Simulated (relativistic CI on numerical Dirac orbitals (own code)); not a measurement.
Radial parameters of Es LXXVII

Computed by Dirac-Coulomb-Breit CI, separate exchange-only KLI orbitals for each configuration, model QED (radiative potential, 1s self-energy scaled to tabulated hydrogen-like ionisation energies), unscaled Slater integrals (own radial code, finite nucleus).

Slater integrals F^k, G^k are unscaled and averaged over j, outside the closed core [Ne]; ζ comes from projecting the Hamiltonian with its Breit term on Σ l·s of the shell.

- 3s2.3p6.3d5: F^2(3d,3d) = 861670, F^4(3d,3d) = 556690, ζ(3d) = 910080 cm⁻¹; <r>(3d) = 0.1185, <r^2>(3d) = 0.01626 (bohr units).
- 3s2.3p5.3d6: ζ(3p) = 7.6406e+06, F^2(3d,3d) = 860960, F^4(3d,3d) = 556220, F^2(3p,3d) = 749670, G^1(3p,3d) = 796850, G^3(3p,3d) = 530420, ζ(3d) = 905490 cm⁻¹; <r>(3p) = 0.1297, <r^2>(3p) = 0.01968, <r>(3d) = 0.1186, <r^2>(3d) = 0.01629 (bohr units).
- 3s2.3p4.3d7: F^2(3p,3p) = 735550, ζ(3p) = 7.6398e+06, F^2(3d,3d) = 860240, F^4(3d,3d) = 555720, F^2(3p,3d) = 749360, G^1(3p,3d) = 796930, G^3(3p,3d) = 530350, ζ(3d) = 900910 cm⁻¹; <r>(3p) = 0.1298, <r^2>(3p) = 0.0197, <r>(3d) = 0.1187, <r^2>(3d) = 0.01631 (bohr units).

Give the Racah parameters of the d shell in 3s2.3p6.3d5.

B = F²/49 − 5F⁴/441 = 11273 cm⁻¹ and C = 35F⁴/441 = 44182 cm⁻¹.

Averages of the first 10 configurations, taken without configuration mixing, which lowers the lowest level and can move excited configurations by several eV; other configurations of the list can lie among them:

| Configuration | Parity | States | Average energy above the lowest level (eV) |
| --- | --- | --- | --- |
| 3s2.3p6.3d5 | even | 252 | 573.8 |
| 3s2.3p5.3d6 | odd | 1260 | 1704.0 |
| 3s2.3p4.3d7 | even | 1800 | 2846.4 |
| 3s.3p6.3d6 | even | 420 | 3026.8 |
| 3p6.3d7 | even | 120 | 5496.4 |
| 3s.3p5.3d7 | odd | 1440 | 4154.6 |
| 3s2.3p6.3d4.4s | even | 420 | 4205.1 |
| 3s2.3p6.3d4.4p | odd | 1260 | 4713.4 |
| 3s2.3p4.3d6.4s | even | 6300 | 6451.2 |
| 3s2.3p5.3d5.4s | odd | 3024 | 5322.0 |

Time and hardware: the calculation behind this took 1.6 s of wall time on one thread (processor not recorded).
